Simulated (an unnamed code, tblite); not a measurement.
Cost and result up the ladder for fac-VBr3(py)3 (C15H15Br3N3V) (37 atoms). Total charge 0; triplet. Geometry: PBE-D4/def2-SVP.

Cartesian coordinates in Å:
```
V 0.642 1.788 0.529
Br -0.395 2.941 2.410
N 1.126 0.389 -1.042
C 0.494 -0.800 -1.199
C 0.803 -1.693 -2.227
C 1.811 -1.351 -3.143
C 2.467 -0.123 -2.983
C 2.102 0.720 -1.927
H -0.288 -1.035 -0.463
H 0.256 -2.643 -2.303
H 2.078 -2.031 -3.966
H 3.264 0.195 -3.670
H 2.586 1.693 -1.761
Br 3.011 2.143 1.050
N -1.431 1.336 -0.192
C -2.437 0.970 0.633
C -3.722 0.653 0.177
C -3.992 0.723 -1.197
C -2.956 1.116 -2.055
C -1.699 1.412 -1.518
H -2.205 0.970 1.707
H -4.497 0.368 0.902
H -4.993 0.488 -1.588
H -3.113 1.207 -3.140
H -0.871 1.763 -2.152
Br 0.644 3.662 -1.062
N 0.812 -0.037 1.826
C 1.840 -0.892 1.601
C 2.045 -2.052 2.354
C 1.162 -2.354 3.400
C 0.115 -1.460 3.656
C -0.020 -0.321 2.854
H 2.542 -0.601 0.807
H 2.902 -2.700 2.121
H 1.299 -3.257 4.014
H -0.594 -1.625 4.481
H -0.790 0.437 3.067
```

The unnamed code on 2 threads of AMD EPYC 7R13 on a shared host and a share (18 GiB) of an NVIDIA H100 80GB HBM3; xTB runs through tblite. Times are rough, summed over both states, and most runs start from the orbitals of an earlier one. PBE0-D4/def2-TZVP serves as the yardstick here, not as an exact answer. The other state is a doublet.

The xTB rows come from tblite. Single mean-field runs in def2-TZVP are fitted with def2-universal-jkfit.

Run but left out: LDA (SPW92)/def2-TZVP (charge +1 doublet: an occupied level 0.01 eV above an empty one).

Raw xTB energies of ions are shifted by several eV, and xTB has no spin-polarisation term.

```
                          level  functions  wall time  vertical IE (eV)  difference from PBE0-D4/def2-TZVP (eV)                                     remarks
                       GFN2-xTB        123          –             11.00                                    3.96                                           –
                       GFN1-xTB        138          –             11.13                                    4.09                                           –
BLYP-D4/def2-TZVP (with forces)        837       40 s              6.13                                   -0.92                                           –
 PBE-D4/def2-TZVP (with forces)        837       44 s              6.25                                   -0.79                                           –
            r2SCAN-D4/def2-TZVP        837       47 s              6.60                                   -0.45                                           –
              PBE0-D4/def2-TZVP        837       65 s              7.04                                    0.00                                           –
           r2SCAN0-D4/def2-TZVP        837       70 s              7.35                                    0.31  spin-contaminated (⟨S²⟩ 0.84) (+1 doublet)
```
